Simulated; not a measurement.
All-electron atom: the mercury ion Hg2+ in [Xe] 4f14 5d10.

All-electron calculation, scalar-relativistic Kohn-Sham, LB94 model potential, spin-polarised, spherical densities, finite nucleus; Fermi nuclear charge, rms radius 5.4648 fm. Program: a radial shooting solver on a logarithmic mesh with Libxc functionals.

Energy parts (hartree):
kinetic: 22064.9957
electron-nucleus: -48878.0587
Hartree: 7565.9176
(The LB94 potential has no energy functional, so no total or exchange-correlation energy is given.)

Orbitals (lengths in bohr, moments of r in powers of bohr; <r^-3> diverges for s and p1/2; r(90%) holds 90 % of the orbital's charge):
orbital,occ.,eigenvalue (hartree),<r^4>,<r^-3>,<r^2>,r(90%)
1s,2,-3066.128,3.972e-07,-,0.0003799,0.0303
2s,2,-544.9069,0.00005783,-,0.005778,0.108
2p,6,-470.3984,0.00004721,26950,0.004879,0.103
3s,2,-130.3256,0.002083,-,0.03722,0.264
3p,6,-108.7815,0.002296,6186,0.03831,0.272
3d,10,-86.02915,0.001762,764.0,0.03172,0.255
4s,2,-29.40050,0.04682,-,0.1802,0.573
4p,6,-22.36744,0.06256,1486,0.2060,0.617
4d,10,-13.98613,0.08525,161.5,0.2326,0.668
4f,14,-4.68287,0.1534,32.13,0.2770,0.765
5s,2,-5.36998,1.181,-,0.9012,1.28
5p,6,-3.44599,2.221,267.5,1.212,1.50
5d,10,-1.33916,10.01,16.45,2.402,2.20

The highest occupied level is 5d at -36.440 eV. The density falls to 0.001 e/bohr^3 at r = 3.41 bohr.

Timing: the calculation behind this took 3.1 s of wall time on one thread (processor not recorded).
